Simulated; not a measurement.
Input (CAM-B3LYP/def2-TZVPD):

Input:
```yaml
crystal:
  periodic: [false, false, false]
  atoms:
    - {symbol: Sn, position_ang: [0.00000000, 0.00000000, 0.00000000]}
    - {symbol: H, position_ang: [-1.66831541, -0.27611574, 0.03087311]}
    - {symbol: H, position_ang: [1.07290792, -1.30689487, -0.03692895]}
    - {symbol: H, position_ang: [0.59540749, 1.58301061, 0.00605584]}
basis:
  gaussian:
    orbitals: def2-TZVPD
hamiltonian:
  xc: {name: CAM-B3LYP}
total_charge: 1
output: {forces: true}
```

Output:

```
Functional definition: CAM-B3LYP
integrals: 0.02 GiB planned
617 factors; their error is unknown
integrals: 0.05 GiB planned
257 factors; integrals over basis functions are off by at most 1.3e-5 eV
mean field: 0.23 GiB planned
mean field evaluation 1: about -5870.3477 eV, gradient 8.5e0 eV
mean field evaluation 2: about -5870.5531 eV, gradient 1.0e0 eV
mean field evaluation 4: about -5870.5571 eV, gradient 1.2e-1 eV
mean field evaluation 8: about -5870.6075 eV, gradient 1.7e-2 eV
mean field -5870.60754316 eV, -215.7408479705 hartree, gradient 9.3e-6 eV, S^2 0.000000; 0 other end points of the search recorded, 0 dependent functions left out
the calculation of the forces begins
reference -5870.60764821 eV, -215.7408518309 hartree; 12, 12 occupied and 71, 71 virtual orbitals, 617 factors
Total energy: -5870.60764821 eV, -215.7408518309 hartree
Atom 0 at     0.000000     0.000000     0.000000 Å, force     0.000073     0.000012    -0.000001 eV/Å
Atom 1 at    -1.668315    -0.276116     0.030873 Å, force     0.156972     0.025980    -0.002905 eV/Å
Atom 2 at     1.072908    -1.306895    -0.036929 Å, force    -0.100981     0.122928     0.003475 eV/Å
Atom 3 at     0.595407     1.583011     0.006056 Å, force    -0.056064    -0.148919    -0.000569 eV/Å
Dipole moment:     0.000000     0.000000    -0.000000 e Å
```
